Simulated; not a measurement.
The numbers below are computed, except where a source is named.
The californium ion Cf+, configuration [Xe] 4f14 5d10 5f10 6s1 6p6 7s1 7p1 (not the ground configuration).

Level of theory: Dirac Kohn-Sham, LDA (Slater exchange, Perdew-Wang correlation), spin-unpolarised, spherical densities, finite nucleus; open shells fill j = l - 1/2 first; Fermi nuclear charge, rms radius 5.84 fm (estimated from 0.836 A^(1/3) + 0.57 fm) (a radial shooting solver on a logarithmic mesh with Libxc functionals).

Energy parts (Ry):
total: -66114.3026
kinetic: 83881.3617
electron-nucleus: -173317.5444
Hartree: 24366.9692
exchange-correlation: -1045.0891

Orbitals (lengths in bohr, moments of r in powers of bohr; <r^-3> diverges for s and p1/2; r(90%) holds 90 % of the orbital's charge):
orbital  occ.  eigenvalue (Ry)  <r^-3>       <r^4>  r(90%)
1s1/2       2        -9924.040       -   1.395e-07  0.0232
2s1/2       2        -1900.297       -  0.00001828  0.0814
2p1/2       2        -1839.645       -  0.00001019  0.0701
2p3/2       4        -1453.011   44540  0.00002158  0.0848
3s1/2       2        -489.8486       -   0.0006489   0.198
3p1/2       2        -461.4648       -   0.0005416   0.190
3p3/2       4        -370.9224   11360   0.0009333   0.217
3d3/2       4        -325.7654    2036   0.0005804   0.193
3d5/2       6        -308.0846    1506   0.0006752   0.201
4s1/2       2        -129.8415       -     0.01277   0.414
4p1/2       2        -116.6729       -     0.01274   0.415
4p3/2       4        -92.30504    3103     0.02071   0.468
4d3/2       4        -71.33522   529.7     0.02091   0.471
4d5/2       6        -66.96003   380.2     0.02379   0.486
4f5/2       6        -39.30187   97.59     0.02277   0.482
4f7/2       8        -38.10262   90.52     0.02421   0.490
5s1/2       2        -30.29875       -      0.2120   0.832
5p1/2       2        -24.90750       -      0.2464   0.865
5p3/2       4        -18.67817   788.3      0.4070   0.981
5d3/2       4        -10.75516   114.4      0.6407    1.10
5d5/2       6         -9.83020   80.50      0.7430    1.14
6s1/2       1         -5.04240       -       5.059    1.84
6p1/2       2         -3.43066       -       8.030    2.07
6p3/2       4         -2.42812   119.1       15.69    2.45
5f5/2       6         -1.29380   10.66       5.310    1.82
5f7/2       4         -1.16980   9.550       6.244    1.88
7s1/2       1         -0.85814       -       227.1    4.80
7p1/2       1         -0.56121       -       503.0    5.86
7p3/2       0         -0.45691   13.06       869.9    6.71

The highest occupied level is 7p1/2 at -7.636 eV. Summed over all electrons, <r^2> = 81.09 bohr^2, which gives a Langevin (diamagnetic) susceptibility term of -64.2 x 10^-6 cm^3/mol. The density falls to 0.001 e/bohr^3 at r = 4.93 bohr.

The calculation behind this took 0.22 s (wall time) on one thread (processor not recorded).
